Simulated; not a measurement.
The same ligand exchange along the group B, Al, In.

Computed with an electronic-structure code on PBE0-D4/def2-TZVP structures; ΔE is electronic, products minus reactants. CCSD(T)/CBS is the MP2 limit (def2-TZVPP, def2-QZVPP) plus CCSD(T) − MP2 in def2-TZVPP, frozen cores. This one scheme is used for every species. def2 core potentials past Kr. For Br, In outer-core shells are correlated without core-valence functions, which leaves a few kJ/mol of doubt a bond. Scalar relativity is left out up to krypton. One conformer a species, not always the lowest.

Problem. Order these by ΔE at CCSD(T)/CBS, lowest first. (Estimate.)
A. `[NH2][AlH][Br]` + CH₃OH → `C[O][AlH][Br]` + NH₃
B. `[NH2][InH][Br]` + CH₃OH → `C[O][InH][Br]` + NH₃
C. `NBBr` + CH₃OH → `COBBr` + NH₃

Solution. A (-0.44 eV), B (-0.18 eV), C (-0.09 eV).

Largest T1 diagnostic: 0.014, for `C[O][InH][Br]`.

Wall-clock times of runs on species here: PBE0-D4/def2-TZVP vibrational analysis (8 runs), 7.5 to 93 s each. They ran on 2 to 4 threads of AMD EPYC 7R13 or Arm Neoverse V2 (where recorded). Some shared hosts; development build.
